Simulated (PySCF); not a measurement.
C7H8F2.
Atom-mapped SMILES: `[F:1][CH:2]([F:3])[C@:4]12[CH2:5][C@@H:6]3[C@H:7]([CH2:8]1)[C@H:9]23` (hydrogens: H10 on C2; H11, H12 on C5; H13 on C6; H14 on C7; H15, H16 on C8; H17 on C9)

Method used: PBE0-D3(BJ)/def2-SVP geometry optimisation, gas phase in PySCF 2.14.0.

Q: What internal coordinates does the optimisation give?

A: 
```tsv
bond	length (Å)
F1–C2, C2–F3	1.355
C2–C4	1.491
C4–C5, C4–C8	1.542
C5–C6, C7–C8	1.518
C6–C7	1.528
C4–C9	1.571
C6–C9, C7–C9	1.501
C2–H10	1.106
C5–H11, C8–H16	1.099
C5–H12, C8–H15	1.104
C6–H13, C7–H14	1.091
C9–H17	1.089
```

Bonds in one row agree within 0.01 Å and their mean is given. A selection of angles:
```tsv
angle	degrees
F1–C2–F3	107.5
F1–C2–C4	110.3
F1–C2–H10	108.0
C4–C2–H10	112.5
C2–C4–C5	120.8
C2–C4–C9	125.3
C5–C4–C8	104.5
C5–C4–C9	88.6
C4–C5–C6	85.6
C4–C5–H11	110.8
C4–C5–H12	117.4
C6–C5–H11	111.0
C6–C5–H12	119.6
H11–C5–H12	110.3
C5–C6–C7	107.5
C5–C6–C9	92.1
C5–C6–H13	127.9
C7–C6–C9	59.4
C7–C6–H13	121.0
C9–C6–H13	127.4
C7–C9–H17	133.0
C4–C9–C7	85.2
C4–C9–H17	133.3
C6–C9–C7	61.2
```

Torsions: F1–C2–C4–C5 -54° (synclinal); C2–C4–C5–C6 152° (antiperiplanar); C4–C5–C6–C7 36° (synclinal); C5–C6–C7–C8 0° (synperiplanar); C6–C7–C8–C4 -36° (synclinal); C6–C7–C9–C4 87° (synclinal); C2–C4–C8–C7 -153° (antiperiplanar); C2–C4–C9–C7 149° (anticlinal); C5–C6–C9–C7 109° (anticlinal).

The 4-membered ring C4–C5–C6–C9 has internal angles of 85.2° to 92.1°; it is puckered, 0.15 Å rms from its mean plane, widest ring torsion 22°. The 3-membered ring C6–C7–C9 has internal angles of 59.4° to 61.2°. The 9 C–C bonds span 1.491 Å (C2–C4, drawn single) to 1.571 Å (C4–C9, drawn single), a spread of 0.080 Å. Of the pairs four or more bonds apart, F3···H16 is among the closest relative to their van der Waals radii: 2.66 Å, 99 % of the sum of Bondi's values. The 4-membered ring C4–C8–C7–C9 has internal angles of 85.2° to 92.2° (sum 352°, against 360° for a flat polygon); it is puckered, 0.15 Å rms from its mean plane, widest ring torsion 22°.

Point group: Cs (every atom within 0.08 Å of its image). Whether it is a minimum is left open (no frequencies). The numbers are those of one conformer.

Time and hardware: the PBE0-D3(BJ)/def2-SVP geometry optimisation behind this (17 atoms in its input) took 4.9 min of wall time on one thread (processor not recorded).
